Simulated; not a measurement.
hydrogen sulfide (H$_{2}$S), singlet, at a GFN2-xTB geometry; CCSD/6-31G* in the program.

A correct input:

Here is a job for the program.
Input:
```yaml
crystal:
  periodic: [false, false, false]
  atoms:
    - {symbol: S, position_ang: [-0.00035523, -0.00209154, 0.10204772]}
    - {symbol: H, position_ang: [-0.03705710, 0.97315096, -0.79691824]}
    - {symbol: H, position_ang: [0.04274080, -0.93968637, -0.83584535]}
basis:
  gaussian:
    orbitals: 6-31G*
magnetization: {spin_polarized: false}
correlation: {method: ccsd}
```

It converges to -398.81019 Eh.

Edit:
```diff
 correlation: {method: ccsd}
+kpoints:
+  mp_grid: {grid: [1, 1, 1]}
```

**Question.** What does the program do after this edit?

**Answer.** A plane-wave key was typed in a Gaussian-basis run. The program stops before any SCF cycle: `Error: invalid value for 'basis.gaussian': such a run doesn't read kpoints; remove what it names`.

Edit:
```diff
   gaussian:
-    orbitals: 6-31G*
+  orbitals: 6-31G*
 magnetization: {spin_polarized: false}
```

**Question.** Predict the outcome of the edited job.

**Answer.** The block under gaussian lost its indent. The program stops before any SCF cycle: `Error: YAML parse error: error: line 8 column 11: 'gaussian:' is empty; name the basis at 'orbitals', or remove the key`.

Edit:
```diff
   atoms:
-    - {symbol: S, position_ang: [-0.00035523, -0.00209154, 0.10204772]}
+    - {symbol: S, position: [-0.00035523, -0.00209154, 0.10204772]}
```

**Question.** What does the program do after this edit?

**Answer.** position was typed without its unit. The program stops before any SCF cycle: `Error: invalid value for 'crystal.atoms': an atom of a molecule in open space has symbol and position_ang alone`.

Edit:
```diff
 magnetization: {spin_polarized: false}
-correlation: {method: ccsd}
+correlation: {method: ccsdt_}
```

**Question.** Predict the outcome of the edited job.

**Answer.** The method is typed in another program's spelling. The program stops before any SCF cycle: `Error: YAML parse error: error: line 11 column 23: unknown variant 'ccsdt_', expected one of mp2, rpa, ccsd, ccsd_t, bccd, bccd_t, ccsdt, ccsdt_q, ccsdt_q_b, ccsdtq, fci, sc_nevpt2, fic_nevpt4_sd, fic_mrcisd_q, fic_mrcisd_q_relaxed`.
